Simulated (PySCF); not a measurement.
Al(Cl)(OMe)(SeH) (CH4AlClOSe), SMILES C[O][Al]([Cl])[SeH].

Geometry: ωB97X-D3(BJ)/def2-SVP. The structure was generated by enumeration; whether it is a known compound was not checked. The values are those of a single conformer.

Two levels are set side by side: PBE/def2-TZVP (PySCF) and CAM-B3LYP/def2-TZVP (PySCF). Same geometry, gas phase. Differences are taken from unrounded values.

```tsv
quantity	CAM-B3LYP	PBE	PBE minus CAM-B3LYP
orbital gap (eV)	9.01	4.82	-4.19
highest occupied level (eV)	-8.78	-6.36	2.42
lowest empty level (eV)	0.23	-1.55	-1.77
dipole moment (D)	0.85	0.71	-0.14
mean polarisability (bohr³)	76.1	81.0	4.9
```

PBE's occupied levels lie high since its potential decays too fast outside the molecule; exact exchange lowers them and widens the gap. Loosely held outer electrons make PBE densities more polarisable. Differences between two approximate levels are no errors against the true value.

Rough cost on one machine, each run with all the roots and properties that it gave: CAM-B3LYP against PBE within a factor of 2.
